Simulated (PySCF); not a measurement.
# Reading a saddle point

A first-order saddle point of CH$_{4}$BFS, singlet, PBE0-D4/def2-TZVP, with one imaginary mode of 641i cm⁻¹:

```
8
angstrom
B 0.3055 -0.2780 -0.3378
F -1.0512 -0.1238 -1.3611
S 1.3275 -1.1608 -1.3524
H -0.3471 -0.6732 -1.9221
C 0.0039 0.4246 0.9932
H -0.2233 1.4822 0.8305
H -0.8695 -0.0222 1.4774
H 0.8541 0.3509 1.6720
```

PySCF 2.14 with density fitting (its default auxiliary sets; JK sets also for MP2 and CCSD(T)); basis: def2-TZVPP and def2-QZVPP; cores frozen in the correlated methods. Extrapolation: Hartree–Fock as exp(−7.88 √X), correlation as X^−2.97.

(1) Which contacts change along the imaginary mode, and what lies on either side? (Judge from chemistry; the calculation decides.)

(2) Which side is lower, and how far does the saddle lie above each? (An estimate is asked for; the value comes from the calculation.)

The T1 diagnostic stays at or below 0.016.

Answers

(1) The calculation gives: The step is CH₄BFS ([CH3][B]([F])[SH]) → CH₃BS ([CH3][B][S]) + HF, with the molecules in contact on both sides. Shortening one way: F2–H4; lengthening the same way: B1–F2, S3–H4.
```csv
pair,one side (Å),saddle (Å),other side (Å)
F2–H4,2.60,1.05,0.93
B1–F2,1.33,1.71,3.07
S3–H4,1.34,1.83,2.34
```

(2) Computed: The side with B1–F2, S3–H4 short is lower by 35.14 kcal/mol; the saddle lies 52.00 kcal/mol above it and 16.86 kcal/mol above the other (CCSD(T) at an estimated basis limit (MP2 extrapolated from triple and quadruple zeta, plus CCSD(T) − MP2 in triple zeta); electronic energies).

Labels in which every atom is bracketed show which atoms are joined, not bond orders.

For scale, one of the runs: CCSD(T)/def2-TZVPP, 191 basis functions, launched by `OMP_NUM_THREADS=4 python run.py`. Hardware: 4 CPU threads of a Oxide Virtual Turin-like, shared host. Wall time 3.5 min; peak host memory 2.2 GiB.
